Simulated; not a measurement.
Task: These are the eigenvalues of the occupied orbitals of an atom or ion with whole-number occupations (hartree). All-electron calculation, scalar-relativistic Kohn-Sham, LDA (Slater exchange, Perdew-Wang correlation), spin-polarised, spherical densities, finite nucleus; Fermi nuclear charge, rms radius of each element as measured or else 0.836 A^(1/3) + 0.57 fm. Program: a radial shooting solver on a logarithmic mesh with Libxc functionals.

| orbital | eigenvalue |
|---|---|
| 1s down | -5369.719 |
| 1s up | -5369.719 |
| 2s up | -1042.318 |
| 2s down | -1042.318 |
| 2p up | -834.3969 |
| 2p down | -834.3966 |
| 3s up | -271.0446 |
| 3s down | -271.0393 |
| 3p up | -214.5297 |
| 3p down | -214.5241 |
| 3d up | -172.3212 |
| 3d down | -172.3167 |
| 4s up | -72.88582 |
| 4s down | -72.88191 |
| 4p up | -54.49555 |
| 4p down | -54.49192 |
| 4d up | -38.42421 |
| 4d down | -38.42020 |
| 4f up | -22.26256 |
| 4f down | -22.25702 |
| 5s up | -17.15234 |
| 5s down | -17.13644 |
| 5p up | -11.21365 |
| 5p down | -11.19429 |
| 5d up | -5.67914 |
| 5d down | -5.65757 |
| 6s up | -2.75778 |
| 6s down | -2.73997 |
| 6p up | -1.41148 |
| 6p down | -1.39909 |
| 5f up | -0.68186 |
| 5f down | -0.66194 |
| 7f up | -0.06723 |

Which element is it, and in what charge state? The configuration may be excited. Open shells, if any, are filled with parallel spins first.

Result: Z = 101, mendelevium, charge +1: Md+ in [Rn] 5f13 7f1. The list shows which subshells hold electrons but not how many an open one holds; the 1s level, -5369.7 hartree, gives Z - s = 103.6 by -(Z - s)^2/2, which with screening and relativity narrows Z to a few neighbours, and the depths of the outer levels then fix element, charge and occupations together.

The calculation behind this needed 0.37 s on one thread (processor not recorded).
